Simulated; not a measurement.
Species: Si48H52 piece of the [110] wire (charge 0, multiplicity 1).

Calculation: PBE-D3(BJ)/def2-SVP run with an electronic-structure code. No frequencies were computed at this level.

Input:
```yaml
crystal:
  periodic: [false, false, false]
  atoms:
    - { symbol: Si, position_ang: [1.339872, -1.407024, -0.409795] }
    - { symbol: Si, position_ang: [-0.027613, -2.721045, 0.907668] }
    - { symbol: Si, position_ang: [0.001961, -0.007409, -1.782616] }
    - { symbol: Si, position_ang: [2.722539, -2.74028, -1.815078] }
    - { symbol: Si, position_ang: [2.703485, -0.011226, 0.942118] }
    - { symbol: Si, position_ang: [-1.341577, -4.082821, -0.437225] }
    - { symbol: Si, position_ang: [-1.333268, -1.321917, -3.114632] }
    - { symbol: Si, position_ang: [-1.349077, -1.333888, 2.282465] }
    - { symbol: Si, position_ang: [-1.402805, 1.357397, -0.460428] }
    - { symbol: Si, position_ang: [1.400303, -4.108136, -3.134629] }
    - { symbol: Si, position_ang: [1.346698, -4.056432, 2.255642] }
    - { symbol: Si, position_ang: [1.34285, 1.358272, -3.150724] }
    - { symbol: Si, position_ang: [1.351068, 1.377653, 2.263229] }
    - { symbol: Si, position_ang: [4.064595, -1.355821, -3.174098] }
    - { symbol: Si, position_ang: [4.068743, -1.345907, 2.2541] }
    - { symbol: Si, position_ang: [4.099291, 1.374868, -0.460777] }
    - { symbol: Si, position_ang: [-2.721789, -2.712167, -1.812707] }
    - { symbol: Si, position_ang: [-2.690784, -0.014278, 0.937818] }
    - { symbol: Si, position_ang: [0.019228, -5.435198, -1.805355] }
    - { symbol: Si, position_ang: [-0.002317, -2.738783, -4.486942] }
    - { symbol: Si, position_ang: [-0.012953, -0.015641, 3.673423] }
    - { symbol: Si, position_ang: [0.030798, 2.679714, 0.912827] }
    - { symbol: Si, position_ang: [2.698878, -2.709996, 3.606574] }
    - { symbol: Si, position_ang: [2.736709, 0.040311, -4.474456] }
    - { symbol: Si, position_ang: [2.693676, 2.705969, -1.793355] }
    - { symbol: Si, position_ang: [5.452776, 0.037576, -1.782226] }
    - { symbol: Si, position_ang: [-4.041658, -1.322085, -0.440061] }
    - { symbol: Si, position_ang: [1.332763, -1.358134, 4.996091] }
    - { symbol: Si, position_ang: [1.317535, 4.082854, -0.432199] }
    - { symbol: Si, position_ang: [-2.686219, -5.465485, 0.908285] }
    - { symbol: Si, position_ang: [-2.729636, -2.729194, 3.640611] }
    - { symbol: Si, position_ang: [-2.73232, 0.01334, -4.50225] }
    - { symbol: Si, position_ang: [-2.673968, 2.728504, -1.793278] }
    - { symbol: Si, position_ang: [0.027082, 2.69319, -4.514738] }
    - { symbol: Si, position_ang: [2.714145, 2.732572, 3.609137] }
    - { symbol: Si, position_ang: [5.430869, 2.71948, 0.944669] }
    - { symbol: Si, position_ang: [-4.073502, -4.076748, 2.286983] }
    - { symbol: Si, position_ang: [-4.066519, 1.333194, -3.146987] }
    - { symbol: Si, position_ang: [-4.050291, 1.365963, 2.289249] }
    - { symbol: Si, position_ang: [-1.3779, 1.357852, 4.976139] }
    - { symbol: Si, position_ang: [-1.35065, 4.068837, -3.144152] }
    - { symbol: Si, position_ang: [-1.379805, 4.084185, 2.294274] }
    - { symbol: Si, position_ang: [4.060005, 4.094869, 2.310544] }
    - { symbol: Si, position_ang: [-5.432062, -2.744056, 0.877456] }
    - { symbol: Si, position_ang: [-5.405415, 0.011164, -1.76868] }
    - { symbol: Si, position_ang: [-2.728744, 2.721992, 3.636095] }
    - { symbol: Si, position_ang: [-0.028038, 5.43122, -1.768742] }
    - { symbol: Si, position_ang: [2.700835, 5.399133, 0.907268] }
    - { symbol: H, position_ang: [3.593002, -3.507026, -0.924295] }
    - { symbol: H, position_ang: [2.196521, -4.91489, -3.975018] }
    - { symbol: H, position_ang: [2.215904, -4.900108, 1.436263] }
    - { symbol: H, position_ang: [0.488511, -4.906116, 3.132339] }
    - { symbol: H, position_ang: [4.90422, -2.217455, -3.988217] }
    - { symbol: H, position_ang: [4.927901, -0.501783, 3.171007] }
    - { symbol: H, position_ang: [4.900899, -2.199303, 1.453689] }
    - { symbol: H, position_ang: [-3.599374, -3.593742, -2.652741] }
    - { symbol: H, position_ang: [-0.850005, -6.279179, -2.615408] }
    - { symbol: H, position_ang: [0.842241, -6.263653, -0.92044] }
    - { symbol: H, position_ang: [-0.860568, -3.542215, -5.36443] }
    - { symbol: H, position_ang: [0.840856, -1.878775, -5.359501] }
    - { symbol: H, position_ang: [3.536161, -3.54801, 4.505709] }
    - { symbol: H, position_ang: [1.836499, -0.86724, -5.336996] }
    - { symbol: H, position_ang: [3.577839, 0.848124, -5.369102] }
    - { symbol: H, position_ang: [3.542853, 3.531173, -2.626709] }
    - { symbol: H, position_ang: [6.270367, -0.873881, -0.946651] }
    - { symbol: H, position_ang: [6.282435, 0.834252, -2.632754] }
    - { symbol: H, position_ang: [2.221411, -0.497974, 5.845172] }
    - { symbol: H, position_ang: [0.527967, -2.224469, 5.853324] }
    - { symbol: H, position_ang: [-3.541586, -6.298047, 0.056474] }
    - { symbol: H, position_ang: [-1.891117, -6.292089, 1.791044] }
    - { symbol: H, position_ang: [-3.545265, -1.882902, 4.461263] }
    - { symbol: H, position_ang: [-1.885824, -3.510748, 4.478296] }
    - { symbol: H, position_ang: [-3.523035, -0.840012, -5.334296] }
    - { symbol: H, position_ang: [-1.854505, 0.827324, -5.299172] }
    - { symbol: H, position_ang: [-3.527126, 3.523456, -0.954724] }
    - { symbol: H, position_ang: [-0.854862, 1.868836, -5.359165] }
    - { symbol: H, position_ang: [0.860917, 3.563228, -5.377921] }
    - { symbol: H, position_ang: [1.842496, 3.542156, 4.484494] }
    - { symbol: H, position_ang: [3.566505, 1.853239, 4.497126] }
    - { symbol: H, position_ang: [6.286139, 1.893219, 1.749793] }
    - { symbol: H, position_ang: [6.277507, 3.537665, 0.095955] }
    - { symbol: H, position_ang: [-4.932842, -4.910699, 3.122914] }
    - { symbol: H, position_ang: [-4.901379, 2.212184, -3.998697] }
    - { symbol: H, position_ang: [-4.921923, 2.198726, 1.430735] }
    - { symbol: H, position_ang: [-4.923271, 0.539406, 3.140559] }
    - { symbol: H, position_ang: [-0.541449, 2.233359, 5.844848] }
    - { symbol: H, position_ang: [-2.226893, 0.515542, 5.835757] }
    - { symbol: H, position_ang: [-2.190028, 4.925905, -4.00087] }
    - { symbol: H, position_ang: [-0.536741, 4.947535, 3.108766] }
    - { symbol: H, position_ang: [-2.189718, 4.925888, 1.413703] }
    - { symbol: H, position_ang: [4.958334, 4.950599, 3.161619] }
    - { symbol: H, position_ang: [-6.259312, -3.510326, 0.071971] }
    - { symbol: H, position_ang: [-6.264394, -1.899846, 1.744698] }
    - { symbol: H, position_ang: [-6.243511, -0.877323, -2.635061] }
    - { symbol: H, position_ang: [-6.292107, 0.806369, -0.972653] }
    - { symbol: H, position_ang: [-3.58177, 3.551164, 4.48843] }
    - { symbol: H, position_ang: [-0.839899, 6.235743, -0.964468] }
    - { symbol: H, position_ang: [0.821899, 6.230671, -2.628048] }
    - { symbol: H, position_ang: [1.867435, 6.302547, 1.752832] }
    - { symbol: H, position_ang: [3.529187, 6.259091, 0.055195] }
basis:
  gaussian: { orbitals: def2-svp }
hamiltonian:
  xc: pbe
  dispersion: d3bj
relax:
  max_steps: 150
  f_tol: 0.02
scf:
  lower_state_search: "off"
```

Output:

```
[...]
these checks for a lower state are left out or cut short: stability, starts, cluster_reference, orbital_swaps, neighbouring_geometries, increment
12424 factors; their error is unknown
mean field evaluation 32: about -378680.9652 eV, gradient 6.2e-1 eV
mean field -378679.49734481 eV, -13916.2148492394 hartree, gradient 7.9e-6 eV, S^2 0.000000; 0 other end points of the search recorded, 0 dependent functions left out
reference -378679.49747322 eV, -13916.2148539584 hartree; 362, 362 occupied and 762, 762 virtual orbitals, 12424 factors
relax step   2: F+E_penalty+E_count = -378688.89749817 eV  Δ(F+E_penalty+E_count) = -1.895e0 eV  max|allowed force component| = 6.961e-1 eV/Å  Δτ_max = 0.1946 Å  (22 SCF iters, accepted)
these checks for a lower state are left out or cut short: stability, starts, cluster_reference, orbital_swaps, neighbouring_geometries, increment
12424 factors; their error is unknown
mean field -378679.88543717 eV, -13916.2291113708 hartree, gradient 2.2e-6 eV, S^2 0.000000; 0 other end points of the search recorded, 0 dependent functions left out
reference -378679.88556610 eV, -13916.2291161088 hartree; 362, 362 occupied and 762, 762 virtual orbitals, 12424 factors
relax step   3: F+E_penalty+E_count = -378689.24136988 eV  Δ(F+E_penalty+E_count) = -3.439e-1 eV  max|allowed force component| = 1.236e-1 eV/Å  Δτ_max = 0.1320 Å  (23 SCF iters, accepted)
these checks for a lower state are left out or cut short: stability, starts, cluster_reference, orbital_swaps, neighbouring_geometries, increment
12424 factors; their error is unknown
mean field -378679.97697101 eV, -13916.2324751771 hartree, gradient 2.1e-6 eV, S^2 0.000000; 0 other end points of the search recorded, 0 dependent functions left out
reference -378679.97710004 eV, -13916.2324799189 hartree; 362, 362 occupied and 762, 762 virtual orbitals, 12424 factors
relax step   4: F+E_penalty+E_count = -378689.32164655 eV  Δ(F+E_penalty+E_count) = -8.028e-2 eV  max|allowed force component| = 2.552e-2 eV/Å  Δτ_max = 0.1602 Å  (22 SCF iters, accepted)
these checks for a lower state are left out or cut short: stability, starts, cluster_reference, orbital_swaps, neighbouring_geometries, increment
12424 factors; their error is unknown
mean field -378679.98474940 eV, -13916.2327610277 hartree, gradient 2.7e-6 eV, S^2 0.000000; 0 other end points of the search recorded, 0 dependent functions left out
reference -378679.98487849 eV, -13916.2327657717 hartree; 362, 362 occupied and 762, 762 virtual orbitals, 12424 factors
relax step   5: F+E_penalty+E_count = -378689.33112647 eV  Δ(F+E_penalty+E_count) = -9.480e-3 eV  max|allowed force component| = 8.615e-3 eV/Å  Δτ_max = 0.0628 Å  (22 SCF iters, accepted)
these checks for a lower state are left out or cut short: stability, starts, cluster_reference, orbital_swaps, neighbouring_geometries, increment
12424 factors; their error is unknown
mean field evaluation 64: about -378679.9850 eV, gradient 2.3e-6 eV
mean field -378679.98495150 eV, -13916.2327684547 hartree, gradient 2.8e-6 eV, S^2 0.000000; 0 other end points of the search recorded, 0 dependent functions left out
reference -378679.98508058 eV, -13916.2327731986 hartree; 362, 362 occupied and 762, 762 virtual orbitals, 12424 factors
relax step   6: F+E_penalty+E_count = -378689.33222023 eV  Δ(F+E_penalty+E_count) = -1.094e-3 eV  max|allowed force component| = 5.368e-3 eV/Å  Δτ_max = 0.0294 Å  (23 SCF iters, accepted)
Total energy: -378689.33234932 eV, -13916.5762789887 hartree
Atom 0 at     1.350803    -1.350590    -0.468659 Å, force     0.000129     0.001174     0.000284 eV/Å
Atom 1 at    -0.005404    -2.708508     0.896319 Å, force    -0.001498     0.000257     0.001239 eV/Å
Atom 2 at     0.001842    -0.002616    -1.847494 Å, force    -0.000601    -0.000536    -0.003712 eV/Å
Atom 3 at     2.709489    -2.706851    -1.829223 Å, force    -0.000698     0.001538    -0.002374 eV/Å
Atom 4 at     2.706501     0.006784     0.897330 Å, force    -0.000092     0.001677     0.000613 eV/Å
Atom 5 at    -1.366127    -4.091159    -0.433900 Å, force    -0.003038    -0.001646    -0.003425 eV/Å
Atom 6 at    -1.369684    -1.379044    -3.177176 Å, force     0.000400    -0.001203    -0.000378 eV/Å
Atom 7 at    -1.355955    -1.353796     2.262876 Å, force     0.000260    -0.000042     0.000316 eV/Å
Atom 8 at    -1.350474     1.347360    -0.474116 Å, force     0.002643    -0.000185     0.000768 eV/Å
Atom 9 at     1.357356    -4.110395    -3.153508 Å, force    -0.001744    -0.004680    -0.002107 eV/Å
Atom 10 at     1.359419    -4.068237     2.247041 Å, force    -0.000205     0.000421    -0.002839 eV/Å
Atom 11 at     1.376139     1.372057    -3.176043 Å, force     0.000976    -0.000131     0.000668 eV/Å
Atom 12 at     1.349359     1.354786     2.264093 Å, force     0.000137    -0.001022    -0.000967 eV/Å
Atom 13 at     4.110200    -1.352076    -3.154005 Å, force     0.004669     0.004259     0.000658 eV/Å
Atom 14 at     4.067643    -1.356989     2.247661 Å, force    -0.000574     0.001033    -0.003598 eV/Å
Atom 15 at     4.087877     1.369890    -0.432072 Å, force     0.000905     0.000980    -0.001794 eV/Å
Atom 16 at    -2.718824    -2.727135    -1.791420 Å, force     0.001435     0.001542    -0.000502 eV/Å
Atom 17 at    -2.709600    -0.007717     0.890741 Å, force     0.000345    -0.001123     0.000748 eV/Å
Atom 18 at     0.026152    -5.459963    -1.751844 Å, force     0.000895     0.000185     0.000458 eV/Å
Atom 19 at    -0.137679    -2.884958    -4.503362 Å, force    -0.004267     0.001350    -0.002033 eV/Å
Atom 20 at    -0.004971     0.001424     3.623742 Å, force     0.001066     0.002000    -0.001505 eV/Å
Atom 21 at     0.002834     2.707718     0.891689 Å, force    -0.000303    -0.001159     0.001812 eV/Å
Atom 22 at     2.724513    -2.723932     3.617223 Å, force     0.001444    -0.000089     0.000310 eV/Å
Atom 23 at     2.880528     0.139905    -4.503488 Å, force     0.001066     0.001098    -0.004715 eV/Å
Atom 24 at     2.722842     2.721564    -1.789430 Å, force    -0.000454     0.000168     0.000002 eV/Å
Atom 25 at     5.457980    -0.019160    -1.751999 Å, force    -0.000931    -0.001880     0.000515 eV/Å
Atom 26 at    -4.087365    -1.373318    -0.439655 Å, force    -0.002183    -0.004285    -0.003291 eV/Å
Atom 27 at     1.360198    -1.361621     4.972058 Å, force    -0.000035    -0.000066     0.000659 eV/Å
Atom 28 at     1.367424     4.088031    -0.437207 Å, force     0.001944     0.000350    -0.002101 eV/Å
Atom 29 at    -2.710118    -5.428952     0.962013 Å, force    -0.000334     0.000685     0.001805 eV/Å
Atom 30 at    -2.702032    -2.695294     3.649071 Å, force    -0.001615    -0.001203     0.000275 eV/Å
Atom 31 at    -2.871145    -0.149117    -4.510051 Å, force    -0.000769    -0.005368    -0.002970 eV/Å
Atom 32 at    -2.706312     2.701826    -1.839096 Å, force    -0.000298    -0.002247    -0.002795 eV/Å
Atom 33 at     0.146335     2.875458    -4.506928 Å, force     0.004585    -0.000605    -0.003353 eV/Å
Atom 34 at     2.689916     2.700738     3.651237 Å, force     0.000872     0.000463     0.000587 eV/Å
Atom 35 at     5.424175     2.714416     0.964795 Å, force    -0.001111     0.000118     0.000935 eV/Å
Atom 36 at    -4.074186    -4.075252     2.325598 Å, force    -0.000570    -0.001568    -0.003875 eV/Å
Atom 37 at    -4.103582     1.344723    -3.165313 Å, force    -0.003976    -0.000918    -0.001435 eV/Å
Atom 38 at    -4.073935     1.359048     2.234799 Å, force    -0.000234    -0.000592    -0.003334 eV/Å
Atom 39 at    -1.373120     1.367353     4.966213 Å, force     0.002003    -0.001057     0.000674 eV/Å
Atom 40 at    -1.350999     4.103702    -3.162068 Å, force     0.002280     0.004683    -0.001295 eV/Å
Atom 41 at    -1.366050     4.069792     2.236172 Å, force     0.003674    -0.001871    -0.004929 eV/Å
Atom 42 at     4.068428     4.075643     2.329128 Å, force     0.001588     0.000247    -0.002955 eV/Å
Atom 43 at    -5.426743    -2.717648     0.954532 Å, force     0.000374     0.000421     0.001134 eV/Å
Atom 44 at    -5.454667     0.012112    -1.766244 Å, force    -0.000663     0.001389     0.000987 eV/Å
Atom 45 at    -2.733767     2.727499     3.605668 Å, force    -0.002136     0.001867     0.000931 eV/Å
Atom 46 at    -0.021928     5.455005    -1.759941 Å, force    -0.000137     0.000714     0.000997 eV/Å
Atom 47 at     2.709732     5.427582     0.958612 Å, force     0.000618     0.000621     0.001495 eV/Å
Atom 48 at     3.574716    -3.570301    -0.938879 Å, force     0.000547    -0.000704    -0.002256 eV/Å
Atom 49 at     2.239388    -4.976048    -4.025706 Å, force     0.001644     0.000299     0.001244 eV/Å
Atom 50 at     2.212713    -4.951394     1.370605 Å, force     0.001034    -0.000036     0.000241 eV/Å
Atom 51 at     0.482350    -4.955581     3.096071 Å, force     0.001089     0.000320     0.000405 eV/Å
Atom 52 at     4.977506    -2.232429    -4.026198 Å, force    -0.000689    -0.001964     0.000406 eV/Å
Atom 53 at     4.954112    -0.478949     3.096612 Å, force    -0.000395    -0.001763     0.000834 eV/Å
Atom 54 at     4.951649    -2.208905     1.370714 Å, force     0.000051    -0.001266     0.000583 eV/Å
Atom 55 at    -3.581807    -3.593417    -2.682156 Å, force    -0.001794    -0.001270     0.002694 eV/Å
Atom 56 at    -0.826045    -6.382182    -2.589722 Å, force    -0.000910    -0.000153     0.001686 eV/Å
Atom 57 at     0.888943    -6.304783    -0.847251 Å, force     0.000800     0.000848    -0.000638 eV/Å
Atom 58 at    -1.126070    -3.852193    -5.112085 Å, force     0.004840     0.001577     0.002337 eV/Å
Atom 59 at     0.573192    -2.179806    -5.628758 Å, force    -0.001487    -0.002669     0.003670 eV/Å
Atom 60 at     3.600620    -3.599087     4.485847 Å, force    -0.000593     0.000211     0.001203 eV/Å
Atom 61 at     2.173138    -0.575439    -5.624793 Å, force     0.002457     0.003906     0.004341 eV/Å
Atom 62 at     3.845528     1.127029    -5.117830 Å, force    -0.002496    -0.004764     0.003075 eV/Å
Atom 63 at     3.588663     3.586133    -2.679076 Å, force     0.001119     0.001336     0.001981 eV/Å
Atom 64 at     6.304720    -0.881774    -0.849062 Å, force    -0.000367    -0.000496     0.000052 eV/Å
Atom 65 at     6.378300     0.835940    -2.588997 Å, force     0.000287     0.000258     0.000821 eV/Å
Atom 66 at     2.217353    -0.490414     5.857039 Å, force     0.000040    -0.000355     0.000210 eV/Å
Atom 67 at     0.490492    -2.220133     5.857170 Å, force     0.000152    -0.000364     0.000442 eV/Å
Atom 68 at    -3.570077    -6.324635     0.103845 Å, force     0.000082     0.000191     0.000034 eV/Å
Atom 69 at    -1.828446    -6.304198     1.818499 Å, force     0.000948    -0.000272    -0.000261 eV/Å
Atom 70 at    -3.545547    -1.805596     4.528896 Å, force     0.000491     0.000520    -0.000277 eV/Å
Atom 71 at    -1.817054    -3.532676     4.539374 Å, force     0.000464     0.000095    -0.000567 eV/Å
Atom 72 at    -3.835224    -1.137588    -5.123742 Å, force     0.002602     0.004645     0.003261 eV/Å
Atom 73 at    -2.161301     0.562647    -5.631974 Å, force    -0.002714    -0.001778     0.004321 eV/Å
Atom 74 at    -3.573824     3.565374    -0.950989 Å, force    -0.000149     0.001488    -0.003081 eV/Å
Atom 75 at    -0.562899     2.167648    -5.631690 Å, force     0.001410     0.003096     0.003724 eV/Å
Atom 76 at     1.135637     3.841245    -5.116573 Å, force    -0.005228    -0.001942     0.003048 eV/Å
Atom 77 at     1.799640     3.541872     4.532709 Å, force    -0.000164     0.000285     0.000019 eV/Å
Atom 78 at     3.528482     1.815006     4.539674 Å, force    -0.000070    -0.000003     0.000040 eV/Å
Atom 79 at     6.300775     1.833414     1.820596 Å, force    -0.000166    -0.000994    -0.000364 eV/Å
Atom 80 at     6.318583     3.576278     0.107206 Å, force    -0.000196     0.000029     0.000044 eV/Å
Atom 81 at    -4.944433    -4.944740     3.205580 Å, force    -0.000084    -0.000032     0.000687 eV/Å
Atom 82 at    -4.968533     2.223444    -4.041504 Å, force    -0.000207     0.002192     0.001586 eV/Å
Atom 83 at    -4.954520     2.210332     1.353825 Å, force     0.000146     0.000941     0.000302 eV/Å
Atom 84 at    -4.963951     0.483803     3.082863 Å, force     0.000371     0.001230     0.000985 eV/Å
Atom 85 at    -0.505701     2.227635     5.851875 Å, force    -0.000355     0.000011     0.000404 eV/Å
Atom 86 at    -2.232125     0.497806     5.851012 Å, force    -0.001243     0.001443     0.000338 eV/Å
Atom 87 at    -2.230447     4.968488    -4.037660 Å, force    -0.002274    -0.000306     0.001057 eV/Å
Atom 88 at    -0.491426     4.959672     3.085045 Å, force    -0.001968     0.000074     0.001178 eV/Å
Atom 89 at    -2.217324     4.950357     1.355208 Å, force    -0.001905    -0.000060     0.001202 eV/Å
Atom 90 at     4.937018     4.945984     3.209918 Å, force    -0.000627     0.000468     0.000763 eV/Å
Atom 91 at    -6.317176    -3.581496     0.094685 Å, force     0.000765     0.000770     0.000792 eV/Å
Atom 92 at    -6.307116    -1.836800     1.806629 Å, force    -0.000206     0.000933    -0.000550 eV/Å
Atom 93 at    -6.370039    -0.845269    -2.606457 Å, force     0.000273    -0.000454     0.002109 eV/Å
Atom 94 at    -6.306790     0.873725    -0.867337 Å, force     0.001600     0.001381    -0.001054 eV/Å
Atom 95 at    -3.611436     3.604571     4.470794 Å, force    -0.000127    -0.000876     0.001201 eV/Å
Atom 96 at    -0.885642     6.301807    -0.858012 Å, force    -0.001124    -0.001413    -0.001500 eV/Å
Atom 97 at     0.832538     6.375381    -2.597553 Å, force     0.000344     0.000182     0.001042 eV/Å
Atom 98 at     1.827823     6.306956     1.810632 Å, force    -0.001284    -0.000367    -0.000251 eV/Å
Atom 99 at     3.573361     6.319228     0.099885 Å, force    -0.000570    -0.000194    -0.000149 eV/Å
Dipole moment:    -0.000330     0.000459    -0.004153 e Å
Checks for a lower state left out: stability, starts, cluster_reference, orbital_swaps, neighbouring_geometries, increment
```

Cost: very roughly 40 core-minutes.
